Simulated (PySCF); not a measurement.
Bonds: W1-C2, W1-C3, W1-C4, W1-C5, W1-C6, W1-C12, W1-C16, W1-C18, W1-C20, C2-C3, C2-C6, C3-C4, C4-C5, C5-C6, C12-F13, C12-F14, C12-F15, C16-O17, C18-O19, C20-O21. C2 carries H7; C3 carries H8; C4 carries H9; C5 carries H10; C6 carries H11.

Geometry: PBE0-D3(BJ)/def2-SVP; GIAO absolute shieldings from PySCF 2.14.0 with density-fitted response routines, gas phase, scalar relativity only through the core potential, averaged over equivalent atoms.

At PBE0/pcSseg-1 (def2-TZVP on W) (320 basis functions):
```json
{"atoms": "C18", "σ (ppm)": "-72.7"}
{"atoms": "C16/C20", "σ (ppm)": "-58.1"}
{"atoms": "C12", "σ (ppm)": "23.5"}
{"atoms": "C2/C3/C4/C5/C6", "σ (ppm)": "87.4"}
{"atoms": "H7/H8/H9/H10/H11", "σ (ppm)": "25.84"}
{"atoms": "F13/F14/F15", "σ (ppm)": "172.3"}
{"atoms": "O19", "σ (ppm)": "-176.9"}
{"atoms": "O17/O21", "σ (ppm)": "-141.2"}
```

Question: Predict the values at KT2/pcSseg-1 (def2-TZVP on W) on the same geometry.

Answer: 
```tsv
atoms	σ at KT2/pcSseg-1 (def2-TZVP on W)	change
C18	-48.7	+24.0
C16/C20	-35.5	+22.6
C12	24.2	+0.7
C2/C3/C4/C5/C6	93.7	+6.3
H7/H8/H9/H10/H11	25.87	+0.03
F13/F14/F15	138.8	-33.5
O19	-150.7	+26.2
O17/O21	-118.1	+23.1
```

The largest change is at F13/F14/F15 (fluorine bonded to C). Cost: 320 basis functions. The order of the carbon signals is the same at both levels.

W is described by an effective core potential, so it has no shielding of its own here; spin–orbit effects on the atoms bonded to it, which can be large, are absent, and the values of these neighbours are rough. The averaged C atoms aren't alike in the static structure (σ from 72 to 95 ppm); the average presumes fast exchange among these sites.

Wall-clock times with 21 atoms in the input: PBE0/pcSseg-1 W:def2-TZVP NMR shielding, 2.3 min; KT2/pcSseg-1 W:def2-TZVP NMR shielding, 2.3 min. They ran on 2 threads of Intel Xeon Platinum 8259CL. Each time covers all that its run computed. The hosts were shared with other jobs, which can slow a run.
